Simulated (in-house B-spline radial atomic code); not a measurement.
RPA and G0W0 for Ra2+, [Xe] 4f14 5d10 6s2 6p6, as one setting changes: the radius of a hard wall (bohr). Start: Hartree-Fock. A dash marks a level of low quasi-particle weight. Computed with an all-electron radial atomic-structure program (B-spline basis): all electrons, scalar-relativistic (spin-free one-electron X2C), finite nucleus, each spin shell either full or empty, empty states to l = 9 with an (l + 1/2)⁻⁴ tail; G0W0 by contour deformation at full frequency.

Without the two-electron picture change, the correlation of inner shells comes somewhat too large for so heavy an element.

Spin-orbit coupling, left out, splits p levels strongly here.

```json
{"radius of a hard wall (bohr)": "2", "mean-field level (eV)": "52.55", "G0W0 level (eV)": "6p 50.86", "RPA correlation (Eh)": "-7.6324"}
{"radius of a hard wall (bohr)": "2.5", "mean-field level (eV)": "?", "G0W0 level (eV)": "?", "RPA correlation (Eh)": "?"}
{"radius of a hard wall (bohr)": "3", "mean-field level (eV)": "?", "G0W0 level (eV)": "?", "RPA correlation (Eh)": "?"}
{"radius of a hard wall (bohr)": "3.5", "mean-field level (eV)": "-28.456", "G0W0 level (eV)": "6p -29.603", "RPA correlation (Eh)": "-7.3485"}
{"radius of a hard wall (bohr)": "4", "mean-field level (eV)": "-31.48", "G0W0 level (eV)": "6p -32.54", "RPA correlation (Eh)": "-7.3311"}
{"radius of a hard wall (bohr)": "5", "mean-field level (eV)": "-33.28", "G0W0 level (eV)": "6p -34.21", "RPA correlation (Eh)": "-7.319"}
{"radius of a hard wall (bohr)": "6", "mean-field level (eV)": "-33.56", "G0W0 level (eV)": "6p -34.45", "RPA correlation (Eh)": "-7.3159"}
{"radius of a hard wall (bohr)": "8", "mean-field level (eV)": "-33.61", "G0W0 level (eV)": "6p -34.48", "RPA correlation (Eh)": "-7.3138"}
{"radius of a hard wall (bohr)": "12", "mean-field level (eV)": "-33.61", "G0W0 level (eV)": "6p -34.48", "RPA correlation (Eh)": "-7.312"}
```

(1) What belongs in the row for 3?

(2) What belongs in the row for 2.5?

## Answers

(1) mean-field level (eV): -21.183; G0W0 level (eV): 6p -22.437; RPA correlation (Eh): -7.3845.

(2) mean-field level (eV): -2.485; G0W0 level (eV): 6p -3.888; RPA correlation (Eh): -7.4581.

Cost: 9 timed runs behind this needed 5.9 to 8.3 s of wall time each (median 6.6 s), on one thread (processor not recorded).
